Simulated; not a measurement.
Reactions of C2H6GeO2Si (`O[SiH](O)C#[C][GeH3]`).

Computed with an electronic-structure code on PBE0-D4/def2-TZVP structures; ΔE is electronic, products minus reactants. CCSD(T)/CBS adds triple-zeta CCSD(T) − MP2 to the extrapolated MP2 energy (def2 sets, frozen cores). This one scheme is used for every species. Double bonds are as drawn, so ΔE can hold a change between cis and trans. For Ge outer-core shells are correlated without core-valence functions, which leaves a few kJ/mol of doubt a bond. Scalar relativity is left out up to krypton. Each species was taken in one conformer, which may not be the lowest.

(1) Order these by ΔE at CCSD(T)/CBS, lowest first. (An estimate is asked.)
A. `O[SiH](O)C#[C][GeH3]` + `N[SiH2]S[SiH](N)F` → `O[SiH2]C#[C][GeH3]` + `N[Si@H](F)S[Si@@H](N)O`
B. `O[SiH](O)C#[C][GeH3]` + `CC1=CN1` → `O[SiH2]C#[C][GeH3]` + `CC1=C(O)N1`
C. `O[SiH](O)C#[C][GeH3]` + `O/C=C/[SiH2]Cl` → `O[SiH](O)/C=C\[SiH2]Cl` + `OC#[C][GeH3]`
D. `O[SiH](O)C#[C][GeH3]` + `O[SiH2][SiH2]Cl` → `O[SiH](O)[SiH2]Cl` + `O[SiH2]C#[C][GeH3]`
E. `O[SiH](O)C#[C][GeH3]` + H₂ → `C#[C][GeH3]` + `O[SiH2]O`
F. `O[SiH](O)C#[C][GeH3]` + `N[SiH](Cl)Cl` → `O[SiH](O)N[SiH](Cl)Cl` + `C#[C][GeH3]`
G. `O[SiH](O)C#[C][GeH3]` + `[SiH3]OC1CO1` → `[GeH3][O]C1CO1` + `O[SiH](O)C#C[SiH3]`

Largest T1 diagnostic: 0.013, for `O[SiH](O)C#C[SiH3]`.

Answers

(1) F (-0.40 eV), A (-0.02 eV), D (+0.09 eV), E (+0.27 eV), G (+0.55 eV), C (+0.87 eV), B (+1.88 eV).

Wall-clock times of runs on species here: PBE0-D4/def2-TZVP vibrational analysis (10 runs), 0.15 s to 4.6 min each. They ran on 2 to 4 threads of various AMD EPYC, Arm Neoverse and Intel Xeon processors (where recorded), plus one NVIDIA H100 GPU for one of the runs. Some shared hosts and GPUs; development build.
